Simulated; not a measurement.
The numbers below are computed, except where a source is named.
Species: Cm LXXVII. Configuration: [Ar] 3d2.

Level of theory: scalar-relativistic Kohn-Sham, BLYP, spin-polarised, spherical densities, finite nucleus; open shells are filled with parallel spins first (spin-orbit coupling, left out, can overturn this in heavy ions); Fermi nuclear charge, rms radius 5.8153 fm (a radial shooting solver on a logarithmic mesh with Libxc functionals).

Energy parts (eV):
part                       energy
total                  -660105.25
kinetic                 821915.69
electron-nucleus      -1539395.00
Hartree                  64695.02
exchange-correlation     -7320.97

Orbitals (lengths in bohr, moments of r in powers of bohr; r(max) is where P^2 peaks):
orbital  occ.  eigenvalue (eV)    r(max)       <r^4>
1s up       1        -135202.8  0.007510   1.556e-07
1s down     1        -135202.6  0.007510   1.556e-07
2s up       1        -30809.95   0.04507  0.00002023
2s down     1        -30795.85   0.04506  0.00002020
2p up       3        -26379.31   0.03893  0.00001896
2p down     3        -26366.95   0.03892  0.00001893
3s up       1        -11918.73    0.1245   0.0005930
3s down     1        -11899.88    0.1246   0.0005945
3p up       3        -10659.49    0.1269   0.0006819
3p down     3        -10641.34    0.1270   0.0006840
3d up       2        -9797.017    0.1022   0.0004758
3d down     0        -9774.122    0.1023   0.0004781

The highest occupied level is 3d up at -9797.0 eV. The density falls to 0.001 e/bohr^3 at r = 0.45 bohr. Summed over all electrons, <r^2> = 0.2266 bohr^2, which gives a Langevin (diamagnetic) susceptibility term of -0.179 x 10^-6 cm^3/mol. For comparison, the ionisation energy in NIST's Atomic Spectra Database is 10020 eV (theoretical). In exact Kohn-Sham theory the highest level is minus the ionisation energy, but local and semilocal functionals leave it too shallow, through self-interaction and a potential that decays too fast; potentials with the right tail come closer. Spin moment in Bohr magnetons: 2. The spin density at the nucleus is -197.9 e/bohr^3 (1s -29.3, 2s -569.6, 3s 401.0).

Time and hardware: the run behind this needed 0.14 s (wall time) on one thread (processor not recorded).
